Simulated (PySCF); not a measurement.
Electron correlation in Al (aluminium, neutral)

[Ne] 3s1 3p1 3d1, one real determinant (an excited configuration). Computed with PySCF 2.14 in aug-cc-pVTZ-DK (6s5p3d2f, 50 functions), with scalar relativity by spin-free X2C-1e. Frozen: [Ne]; 3 electrons correlated.

```tsv
level	correlation energy (mhartree)
CCSD	-18.10
(T)	-3.42
CCSD(T)	-21.52
```

Diagnostics: T1 = 0.047, D1 = 0.1107, largest double amplitude 0.482.

The real determinant used has ⟨L²⟩ near 8 against 12 for a pure F term, so it mixes terms. The outer electron is Rydberg-like, and this basis confines it to a smaller radius and binds it less than a complete one would. T1 exceeds 0.03, a sign that the reference determinant is poor. A double-excitation amplitude exceeds 0.15, a sign of near-degeneracy.

Cost of the coupled-cluster step: of the order of 0.8 core-seconds, for 3 correlated electrons.

Iterations:

```
CC2 = 0
CCSD nocc = (np.int64(3), np.int64(0)), nmo = (45, 45)
frozen orbitals [[0, 1, 2, 3, 4], [0, 1, 2, 3, 4]]
max_cycle = 100
direct = 0
conv_tol = 1e-08
conv_tol_normt = 1e-06
diis_space = 8
diis_start_cycle = 0
Init t2, MP2 energy = -0.00735433422878101
Init E_corr(UCCSD) = -0.00735433423006418
cycle = 1  E_corr(UCCSD) = -0.0102871829735107  dE = -0.00293284874  norm(t1,t2) = 0.0442469
cycle = 2  E_corr(UCCSD) = -0.0116521163610239  dE = -0.00136493339  norm(t1,t2) = 0.0287063
cycle = 3  E_corr(UCCSD) = -0.0133700283617385  dE = -0.001717912  norm(t1,t2) = 0.0222171
cycle = 4  E_corr(UCCSD) = -0.0137183173267174  dE = -0.000348288965  norm(t1,t2) = 0.0171537
cycle = 5  E_corr(UCCSD) = -0.0145793820858627  dE = -0.000861064759  norm(t1,t2) = 0.0161317
cycle = 6  E_corr(UCCSD) = -0.0165963074535475  dE = -0.00201692537  norm(t1,t2) = 0.0145762
cycle = 7  E_corr(UCCSD) = -0.0172104082630521  dE = -0.00061410081  norm(t1,t2) = 0.00929025
cycle = 8  E_corr(UCCSD) = -0.0190114679150447  dE = -0.00180105965  norm(t1,t2) = 0.0131886
cycle = 9  E_corr(UCCSD) = -0.0176695005649489  dE = 0.00134196735  norm(t1,t2) = 0.0046427
cycle = 10  E_corr(UCCSD) = -0.018129372455746  dE = -0.000459871891  norm(t1,t2) = 0.00213972
cycle = 11  E_corr(UCCSD) = -0.0180604781381147  dE = 6.88943176e-05  norm(t1,t2) = 0.000186687
cycle = 12  E_corr(UCCSD) = -0.0181115885062211  dE = -5.11103681e-05  norm(t1,t2) = 0.000205583
cycle = 13  E_corr(UCCSD) = -0.0180986326024992  dE = 1.29559037e-05  norm(t1,t2) = 5.61035e-05
cycle = 14  E_corr(UCCSD) = -0.0181012422418701  dE = -2.60963937e-06  norm(t1,t2) = 1.14453e-05
cycle = 15  E_corr(UCCSD) = -0.0181008891700805  dE = 3.5307179e-07  norm(t1,t2) = 2.37702e-06
cycle = 16  E_corr(UCCSD) = -0.0181008518770467  dE = 3.72930339e-08  norm(t1,t2) = 4.93473e-06
cycle = 17  E_corr(UCCSD) = -0.0181008509132744  dE = 9.63772305e-10  norm(t1,t2) = 6.74697e-07
UCCSD converged
E(UCCSD) = -242.0493108987735  E_corr = -0.01810085091327435
UCCSD(T) correction = -0.00342065616875659
```

The reference is one real determinant that mixes LS terms of this configuration.
